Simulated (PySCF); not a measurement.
Bonds: Mo1-N2, Mo1-C12, Mo1-C14, Mo1-C16, Mo1-C18, Mo1-C20, N2-C3, N2-C4, C12-O13, C14-O15, C16-O17, C18-O19, C20-O21. N2 carries H5; C3 carries H6, H7, H8; C4 carries H9, H10, H11.

Geometry: PBE0-D3(BJ)/def2-SVP; GIAO absolute shieldings from PySCF 2.14.0 with density-fitted response routines, gas phase, scalar relativity only through the core potential, averaged over equivalent atoms.

At wB97X-D/pcSseg-1 (def2-TZVP on Mo) (296 basis functions):
| atoms | σ (ppm) |
| --- | --- |
| N2 | 251.5 |
| C12 | -43.3 |
| C14/C16/C18/C20 | -34.1 |
| C3/C4 | 135.2 |
| H6/H7/H8/H9/H10/H11 | 28.93 |
| H5 | 29.99 |
| O13 | -94.7 |
| O15/O17/O19/O21 | -85.7 |

Predict the values at PBE0/pcSseg-1 (def2-TZVP on Mo) on the same geometry.

Answers


```csv
atoms,σ at PBE0/pcSseg-1 (def2-TZVP on Mo),change
N2,246.4,-5.1
C12,-40.9,+2.4
C14/C16/C18/C20,-31.8,+2.3
C3/C4,134.9,-0.3
H6/H7/H8/H9/H10/H11,28.78,-0.15
H5,29.59,-0.40
O13,-93.4,+1.3
O15/O17/O19/O21,-82.9,+2.8
```

The largest change is at N2 (nitrogen bonded to 2 C, Mo, H). Cost: 296 basis functions. The order of the carbon signals is the same at both levels.

Mo is described by an effective core potential, so it has no shielding of its own here; spin–orbit effects on the atoms bonded to it, which can be large, are absent, and the values of these neighbours are rough.

Wall times with 21 atoms in the input: wB97X-D/pcSseg-1 Mo:def2-TZVP NMR shielding, 58 s; PBE0/pcSseg-1 Mo:def2-TZVP NMR shielding, 61 s. They ran on 2 threads of Intel Xeon 6975P-C. This isn't a like-for-like benchmark. The hosts were shared with other jobs, which can slow a run.
